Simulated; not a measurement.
All-electron atom: Sb18+ in [Ar] 3d10 4s2 4p3. Calculated with a radial shooting solver on a logarithmic mesh with Libxc functionals: scalar-relativistic Kohn-Sham, Wu-Cohen GGA, spin-unpolarised, spherical densities, finite nucleus; Fermi nuclear charge, rms radius 4.6802 fm.

Normalised radial functions P(r) = r R(r), r in bohr:

r,2p,3d,4d
0.002081,0.0193,0.0000,0.0000
0.002346,0.0239,0.0001,0.0000
0.002666,0.0299,0.0001,0.0001
0.00303,0.0375,0.0001,0.0001
0.003417,0.0463,0.0002,0.0001
0.003883,0.0579,0.0003,0.0002
0.004378,0.0715,0.0004,0.0002
0.004976,0.0894,0.0006,0.0003
0.005656,0.1117,0.0008,0.0004
0.006377,0.1374,0.0011,0.0006
0.007247,0.1711,0.0016,0.0009
0.008237,0.2126,0.0023,0.0012
0.009287,0.2599,0.0032,0.0017
0.01056,0.3212,0.0045,0.0025
0.0119,0.3903,0.0063,0.0034
0.01353,0.4786,0.0089,0.0048
0.01537,0.5839,0.0125,0.0068
0.01733,0.7001,0.0172,0.0094
0.0197,0.8442,0.0242,0.0132
0.02221,0.9994,0.0331,0.0180
0.02525,1.1868,0.0459,0.0250
0.02869,1.3959,0.0634,0.0345
0.03235,1.6093,0.0852,0.0463
0.03677,1.8508,0.1161,0.0630
0.04179,2.0992,0.1567,0.0849
0.04712,2.3289,0.2059,0.1114
0.05355,2.5576,0.2725,0.1471
0.06038,2.7425,0.3507,0.1887
0.06862,2.8913,0.4531,0.2427
0.07799,2.9725,0.5767,0.3072
0.08794,2.9736,0.7122,0.3767
0.09995,2.8850,0.8765,0.4588
0.1136,2.7014,1.0570,0.5455
0.1281,2.4499,1.2346,0.6257
0.1456,2.1142,1.4228,0.7020
0.1641,1.7602,1.5861,0.7552
0.1865,1.3719,1.7310,0.7804
0.212,1.0050,1.8292,0.7596
0.239,0.7048,1.8654,0.6872
0.2717,0.4477,1.8344,0.5452
0.3063,0.2704,1.7376,0.3497
0.3482,0.1437,1.5678,0.0808
0.3957,0.0685,1.3441,-0.2329
0.4461,0.0306,1.1051,-0.5424
0.5071,0.0113,0.8438,-0.8541
0.5763,0.0036,0.6006,-1.1069
0.6498,0.0010,0.4066,-1.2577
0.7385,0.0002,0.2460,-1.3030
0.8327,0.0000,0.1401,-1.2333
0.9464,0.0000,0.0687,-1.0582
1.076,0.0000,0.0296,-0.8196
1.213,0.0000,0.0117,-0.5852
1.378,0.0000,0.0037,-0.3647
1.567,0.0000,0.0010,-0.1990
1.766,0.0000,0.0002,-0.0985
2.007,0.0000,0.0000,-0.0396
2.263,0.0000,0.0000,-0.0142
2.572,0.0000,0.0000,-0.0039

2p: eigenvalue -4624.4 eV, 0 radial nodes, <r> = 0.107 bohr, 90 % of the charge inside 0.174 bohr. 3d: eigenvalue -979.18 eV, 0 radial nodes, <r> = 0.300 bohr, 90 % of the charge inside 0.470 bohr. 4d (empty): eigenvalue -419.72 eV, 1 radial node at r = 0.360 bohr, <r> = 0.766 bohr, 90 % of the charge inside 1.12 bohr.

The calculation behind this took 0.13 s of wall time on one thread of Arm Neoverse N1. The host was shared with other jobs.
